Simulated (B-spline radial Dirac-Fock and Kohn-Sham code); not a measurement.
Binding energies of Lr¹⁰²⁺

System: lawrencium as Lr¹⁰²⁺ in the configuration 1s1; nuclear rms radius 5.9465 fm (A = 266).

Method: Dirac-Fock energy differences between relaxed states, corrected for Breit and QED terms. Computed with a B-spline atomic structure program. No correlation. Energies are counted from the vacuum level.

All terms are in eV, carry their sign (relaxation lowers the binding energy) and add up to the binding energy; ⟨r⟩ is the mean radius of the orbital in the initial state.

```
subshell  −ε (Koopmans)  relaxation  Breit      QED  binding energy  ⟨r⟩ (bohr)
      1s       173324.1        0.00   0.00  -401.14        172923.0       0.011
```

For the deepest level, K (1s), the Breit terms make up 0.000 % of the binding energy, QED -0.232 % and orbital relaxation 0.000 %.

Going to the tabulated ground configuration of the next ion removes an electron from K (1s), computed at 172923.0 eV. NIST lists 172928 ± 9 eV as the ionisation energy of this species (theoretical), +5.01 eV from the computed value, within the stated uncertainty.
